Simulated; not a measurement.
`O[SiH2]C[SiH](O)Cl` + `CCl` → `O[SiH](Cl)CCl` + `C[SiH2]O`  (formal exchange of groups at the Si–C bond)

Gas-phase electronic energies from the program, PBE0-D4/def2-TZVP geometries. CBS: MP2 limit from def2 TZ/QZ plus the TZ coupled-cluster correction, frozen cores. This one scheme is used for every species. DFT in def2-TZVPP. B3LYP here is the variant with VWN-RPA as its local correlation; programs differ in this. Each species was taken in one conformer, which may not be the lowest.

Q: Is it downhill or uphill in electronic energy at CCSD(T)/CBS, and by how much? (Estimate.)

A: Computed: Uphill: ΔE = +31.4 kJ/mol.

Q: What do these levels give: PBE0-D4, B3LYP-D4, ωB97M-V, B2PLYP, PBE, PBE0, B3LYP, MP2/def2-TZVPP, SCS-MP2/def2-TZVPP, CCSD/def2-TZVPP, MP2/def2-QZVPP, MP2/CBS(def2)? (An estimate is asked.)

A: The calculation gave: PBE0-D4 33.2, B3LYP-D4 32.1, ωB97M-V 32.1, B2PLYP 28.6, PBE 27.1, PBE0 29.4, B3LYP 25.5, MP2/def2-TZVPP 33.3, SCS-MP2/def2-TZVPP 31.0, CCSD/def2-TZVPP 31.5, MP2/def2-QZVPP 32.5, MP2/CBS(def2) 32.2 kJ/mol.

Largest T1 diagnostic among the species: 0.011.

The D4 term adds +6.6 kJ/mol with B3LYP and +3.8 kJ/mol with PBE0; it sums over pairs of atoms, weighted by their polarisabilities, and B3LYP, whose exchange is more repulsive, gets the larger term. In def2-TZVPP, CCSD(T) changes the Hartree–Fock value by +6.5 kJ/mol (the triples alone add +1.0 kJ/mol) and MP2 changes it by +7.3 kJ/mol.

Wall times of runs on species here (5 to 13 atoms): PBE0-D4/def2-TZVPP single point (4 runs), 1.3 to 8 s each on 2 to 4 threads, plus one NVIDIA H100 GPU for one of the runs; PBE0-D4/def2-TZVP vibrational analysis (2 runs), 16 s to 2.1 min each on 2 threads. They ran on AMD EPYC 7R13 or Arm Neoverse N1 (where recorded). Some hosts and some GPUs were shared, so the times are rough. The program was a development build.
